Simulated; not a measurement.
Breaking the O2–H3 bond in HKO (SMILES [OH][K]) (multiplicity 1 held, fragments rigid). Energies count from the point at 0.957 Å.
Geometry at that point (charge 0, multiplicity 1):
```xyz
3

K      0.000     0.000    -0.748
O      0.000     0.000     1.474
H      0.000     0.000     2.431
```

R- and RO- levels are restricted; in cc, def2 and unpolarised 6-31G sets they are followed outwards from rest. Unrestricted levels (U-) break spin symmetry where that is lower. Of the coupled-cluster curves, these end over 12 kcal/mol above U-CCSD(T), on another limit or by the restricted method's failure: R-CCSD/def2-SVPD. Curves can end on different states.

Frozen-core correlation.

Codes used: unnamed code (Gaussian basis) for Hartree–Fock, density functionals and correlated methods. Values without a source in brackets are computed.

Energies in kcal/mol.

| R (Å) | R-HF/def2-SVPD | U-HF/def2-SVPD | U-SCS-MP2/def2-SVPD | R-CCSD/def2-SVPD | U-CCSD(T)/def2-SVPD | R-CCSDT/def2-SVPD |
|---|---|---|---|---|---|---|
| 0.766 | 33.0 | 33.0 | 38.9 | 38.3 | 38.8 | 38.8 |
| 0.862 | 4.9 | 4.9 | 7.9 | 7.5 | 7.8 | 7.8 |
| 0.957 | 0.0 | 0.0 | 0.0 | 0.0 | 0.0 | 0.0 |
| 1.053 | 7.2 | 7.2 | 4.2 | 4.5 | 4.2 | 4.2 |
| 1.149 | 20.3 | 20.3 | 14.5 | 14.9 | 14.2 | 14.2 |
| 1.292 | 44.2 | 44.2 | 34.4 | 34.6 | 33.3 | 33.3 |
| 1.436 | 68.3 | 63.9 | 73.4 | 54.4 | 53.1 | 52.5 |
| 1.675 | 103.9 | 78.0 | 104.1 | 82.3 | 80.6 | 79.1 |
| 1.915 | 132.3 | 83.2 | 114.9 | 102.4 | 100.4 | 97.5 |
| 2.202 | 158.2 | 85.6 | 119.8 | 118.1 | 113.5 | 110.4 |
| 2.585 | 182.8 | 86.7 | 122.1 | 129.3 | 118.7 | 118.1 |
| 3.064 | 203.3 | 87.2 | 123.0 | 135.2 | 120.1 | 121.2 |

Doubts at one or more of the structures used: a restricted determinant that unrestricted orbitals would lower (R-HF/def2-SVPD, R-CCSD/def2-SVPD, R-CCSDT/def2-SVPD); a spin-contaminated determinant (U-HF/def2-SVPD, U-SCS-MP2/def2-SVPD, U-CCSD(T)/def2-SVPD); T1 above 0.05 (R-CCSD/def2-SVPD, U-CCSD(T)/def2-SVPD, R-CCSDT/def2-SVPD); other coupled-cluster roots lie near (R-CCSD/def2-SVPD, R-CCSDT/def2-SVPD).

The program is a quantum-chemistry and plane-wave code.
